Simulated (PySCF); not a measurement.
Isomers of C4H14BN, from PBE0-D3(BJ)/def2-SVP geometry optimisation, gas phase in PySCF 2.14.0. One conformer each, no zero-point energy, no frequencies.

Problem. Which isomer lies lowest at this level?
A. `[CH3:1][CH2:2][B@@H-:3]([CH3:4])[NH2+:5][CH3:6]` with C1–C2–B3–C4 -179°, C2–B3–N5–C6 172°: A = 4165, B = 2216, C = 1582 MHz, dipole 4.71 D
B. B(NMe2Et)H3 (`[H]B([H])([H])<-N(C)(C)CC`): A = 4392, B = 2635, C = 2576 MHz, dipole 5.01 D
C. B(NH2Me)Me3, `CN->B(C)(C)C`: A = 3732, B = 2341, C = 2339 MHz, dipole 4.75 D
D. B(NH2tBu)H3, `[H]B([H])([H])<-NC(C)(C)C`: A = 4290, B = 2478, C = 2478 MHz, dipole 5.60 D

Solution. C. That is B(NH2Me)Me3 (`CN->B(C)(C)C`), 8.5 kcal/mol below the next.

| SMILES | mapped SMILES | E (Eh) | relative (kcal/mol) | relative (kJ/mol) | dipole (D) |
| --- | --- | --- | --- | --- | --- |
| CN->B(C)(C)C | – | -240.02807 | 0.0 | 0.0 | 4.75 |
| CC[B@@H-](C)[NH2+]C | [CH3:1][CH2:2][B@@H-:3]([CH3:4])[NH2+:5][CH3:6] | -240.01458 | 8.5 | 35.4 | 4.71 |
| [H]B([H])([H])<-NC(C)(C)C | – | -240.00507 | 14.4 | 60.4 | 5.60 |
| [H]B([H])([H])<-N(C)(C)CC | – | -239.98243 | 28.6 | 119.8 | 5.01 |

Time and hardware: 4 timed runs behind this (PBE0-D3(BJ)/def2-SVP geometry optimisation; inputs of 20 atoms) took 88 s to 4.6 min of wall time each, on one thread of various AMD EPYC, Arm Neoverse and Intel Xeon processors. The hosts were shared with other jobs, which can slow a run.
